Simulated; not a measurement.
Pu3+, configuration [Hg] 5f7 6p4 (not the ground configuration). All-electron calculation, scalar-relativistic Kohn-Sham, PBE, spin-polarised, spherical densities, point nucleus; open shells are filled with parallel spins first (spin-orbit coupling, left out, can overturn this in heavy ions). Program: a radial shooting solver on a logarithmic mesh with Libxc functionals.

Normalised radial functions P(r) = r R(r), r in bohr:

| r | 5d up | 6d up | 7s up |
|---|---|---|---|
| 0.0005361 | 0.0000 | 0.0000 | 0.0210 |
| 0.0006241 | 0.0000 | 0.0000 | 0.0232 |
| 0.0007324 | 0.0000 | 0.0000 | 0.0257 |
| 0.0008526 | 0.0000 | 0.0000 | 0.0283 |
| 0.001001 | 0.0000 | 0.0000 | 0.0313 |
| 0.001165 | 0.0000 | 0.0000 | 0.0342 |
| 0.001367 | 0.0001 | 0.0000 | 0.0375 |
| 0.001591 | 0.0001 | 0.0000 | 0.0407 |
| 0.001867 | 0.0002 | 0.0000 | 0.0441 |
| 0.002174 | 0.0002 | 0.0001 | 0.0474 |
| 0.002551 | 0.0003 | 0.0001 | 0.0507 |
| 0.00297 | 0.0005 | 0.0002 | 0.0535 |
| 0.003485 | 0.0008 | 0.0002 | 0.0560 |
| 0.004057 | 0.0012 | 0.0004 | 0.0577 |
| 0.004761 | 0.0018 | 0.0006 | 0.0585 |
| 0.005543 | 0.0026 | 0.0008 | 0.0578 |
| 0.006505 | 0.0040 | 0.0013 | 0.0554 |
| 0.007573 | 0.0059 | 0.0019 | 0.0510 |
| 0.008887 | 0.0089 | 0.0028 | 0.0438 |
| 0.01035 | 0.0130 | 0.0041 | 0.0340 |
| 0.01214 | 0.0193 | 0.0061 | 0.0206 |
| 0.01413 | 0.0279 | 0.0089 | 0.0050 |
| 0.01645 | 0.0400 | 0.0127 | -0.0132 |
| 0.01931 | 0.0578 | 0.0183 | -0.0339 |
| 0.02248 | 0.0809 | 0.0257 | -0.0536 |
| 0.02638 | 0.1134 | 0.0360 | -0.0718 |
| 0.03071 | 0.1535 | 0.0487 | -0.0837 |
| 0.03604 | 0.2062 | 0.0655 | -0.0869 |
| 0.04195 | 0.2659 | 0.0844 | -0.0780 |
| 0.04923 | 0.3358 | 0.1065 | -0.0540 |
| 0.05731 | 0.4030 | 0.1277 | -0.0179 |
| 0.06726 | 0.4635 | 0.1466 | 0.0298 |
| 0.0783 | 0.4968 | 0.1568 | 0.0758 |
| 0.09189 | 0.4870 | 0.1531 | 0.1121 |
| 0.107 | 0.4176 | 0.1303 | 0.1218 |
| 0.1255 | 0.2689 | 0.0823 | 0.0958 |
| 0.1461 | 0.0588 | 0.0149 | 0.0362 |
| 0.1715 | -0.2095 | -0.0704 | -0.0494 |
| 0.1996 | -0.4617 | -0.1493 | -0.1264 |
| 0.2343 | -0.6556 | -0.2075 | -0.1684 |
| 0.2727 | -0.7064 | -0.2178 | -0.1465 |
| 0.3201 | -0.5741 | -0.1672 | -0.0551 |
| 0.3726 | -0.2730 | -0.0627 | 0.0709 |
| 0.4338 | 0.1487 | 0.0767 | 0.1870 |
| 0.5091 | 0.6252 | 0.2234 | 0.2420 |
| 0.5926 | 1.0035 | 0.3207 | 0.1962 |
| 0.6954 | 1.2332 | 0.3414 | 0.0502 |
| 0.8096 | 1.2579 | 0.2679 | -0.1351 |
| 0.9501 | 1.1088 | 0.1029 | -0.3038 |
| 1.106 | 0.8684 | -0.1068 | -0.3741 |
| 1.298 | 0.5920 | -0.3402 | -0.3158 |
| 1.511 | 0.3644 | -0.5339 | -0.1409 |
| 1.773 | 0.1907 | -0.6739 | 0.1220 |
| 2.064 | 0.0894 | -0.7277 | 0.3795 |
| 2.422 | 0.0340 | -0.6992 | 0.5862 |
| 2.82 | 0.0113 | -0.6073 | 0.6770 |
| 3.309 | 0.0028 | -0.4709 | 0.6521 |
| 3.853 | 0.0006 | -0.3309 | 0.5367 |
| 4.521 | 0.0001 | -0.1987 | 0.3679 |
| 5.263 | 0.0000 | -0.1051 | 0.2159 |
| 6.177 | 0.0000 | -0.0448 | 0.1011 |
| 7.191 | 0.0000 | -0.0164 | 0.0400 |
| 8.438 | 0.0000 | -0.0045 | 0.0118 |
| 9.824 | 0.0000 | -0.0010 | 0.0028 |

5d up: eigenvalue -130.77 eV, 2 radial nodes at r = 0.152, 0.412 bohr, <r> = 0.848 bohr, 90 % of the charge inside 1.24 bohr. 6d up (empty): eigenvalue -23.405 eV, 3 radial nodes at r = 0.150, 0.400, 1.03 bohr, <r> = 2.46 bohr, 90 % of the charge inside 3.61 bohr. 7s up (empty): eigenvalue -23.006 eV, 6 radial nodes at r = 0.0148, 0.0610, 0.157, 0.343, 0.726, 1.65 bohr, <r> = 3.17 bohr, 90 % of the charge inside 4.45 bohr.

The run behind this needed 0.51 s (wall time) on one thread (processor not recorded).
